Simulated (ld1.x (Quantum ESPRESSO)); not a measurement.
**Scattering properties, PAW potential for Ce**

```json
{
 "Element": "cerium (Ce)",
 "Generator": "ld1.x (Quantum ESPRESSO) 7.5",
 "Type": "PAW",
 "Functional": "LDA (PZ)",
 "Relativity": "fully relativistic",
 "Frozen core": "[Kr] 4d10",
 "Valence charge": "12",
 "Reference configuration": "4f1 5s2 5p6 5d1 6s1 6p0 (charge +1)",
 "Partial waves": "5s (bound): rcut 2.55, rcutus 3.00 bohr; 6s (bound): rcut 2.55, rcutus 3.00 bohr; 5p (bound): rcut 2.50, rcutus 2.85 bohr; 6p (bound, empty): rcut 2.50, rcutus 2.85 bohr; 5d (bound): rcut 2.60, rcutus 3.05 bohr; 5d channel at -0.25 Ry: rcut 2.60, rcutus 3.05 bohr; 4f (bound): rcut 1.70, rcutus 2.15 bohr; 4f channel at 0.9 Ry: rcut 1.70, rcutus 2.15 bohr",
 "Local potential": "all-electron potential smoothed inside 1.75 bohr (lloc = -2)",
 "Core correction": "Bessel-smoothed model core inside 1.60 bohr",
 "Augmentation charge": "BESSEL, radius 1.60 bohr"
}
```

Open shells are filled in proportion to 2j + 1 (rel_dist='average').

The phase is arctan(r·u′/u) with u = r·R(r), unwrapped; energies in Ry, scanned from -5 to 5 Ry. A pole is an energy at which the radial function vanishes at the test radius. The pseudo phase is shifted by a multiple of π to meet the all-electron one at the reference energy, and phase errors are pseudo minus all-electron; the curves can meet again beyond the range given. Levels narrower than the energy grid can be missing from the lists of poles.

Question: For each channel, where are the poles, and over which energies does the pseudopotential scatter like the atom?

Answer:

| channel | radius (bohr) | reference energy (Ry) | poles, all-electron | poles, pseudo | unbroken range about the reference energy with phases within 0.05 rad | phase error 1 Ry above the reference energy (rad) |
| --- | --- | --- | --- | --- | --- | --- |
| s | 3.31 | -0.64 | -3.39, 1.41 | -3.39, 1.45, 3.13 | below 2.8 | +0.003 |
| p1/2 | 3.31 | -0.43 | -2.20, 2.27 | -2.20, 2.44 | below 3.7 | +0.010 |
| p3/2 | 3.31 | -0.41 | -1.97, 2.52 | -1.97, 2.71 | below 4.0 | +0.013 |
| d3/2 | 3.31 | -0.65 | -0.13, 4.27 | -0.13, 3.78 | below 1.5 | -0.000 |
| d5/2 | 3.31 | -0.64 | -0.09, 4.34 | -0.09, 3.74 | below 1.5 | -0.000 |
| f5/2 | 3.31 | -0.87 | -0.84, 2.18 | -0.84, 2.22 | below 3.4 | +0.002 |
| f7/2 | 3.31 | -0.84 | -0.81, 2.19 | -0.81, 2.23 | below 3.4 | +0.002 |

The ghost test of this file was not conclusive.

Phases in the p3/2 channel:

| E (Ry) | all-electron | pseudo |
| --- | --- | --- |
| -5.00 | 1.417 | 1.417 |
| -4.48 | 1.404 | 1.404 |
| -3.96 | 1.388 | 1.388 |
| -3.44 | 1.363 | 1.364 |
| -2.92 | 1.319 | 1.320 |
| -2.40 | 1.139 | 1.140 |
| -1.88 | -1.640 | -1.640 |
| -1.36 | -1.793 | -1.792 |
| -0.84 | -1.904 | -1.904 |
| -0.32 | -2.126 | -2.126 |
| 0.20 | -2.972 | -2.965 |
| 0.72 | -4.190 | -4.178 |
| 1.24 | -4.504 | -4.494 |
| 1.76 | -4.622 | -4.611 |
| 2.28 | -4.689 | -4.675 |
| 2.80 | -4.737 | -4.719 |
| 3.32 | -4.781 | -4.754 |
| 3.84 | -4.831 | -4.787 |
| 4.36 | -4.903 | -4.823 |
| 4.88 | -5.051 | -4.867 |

Cost: the run behind this took 4.6 s on one thread (processor not recorded).
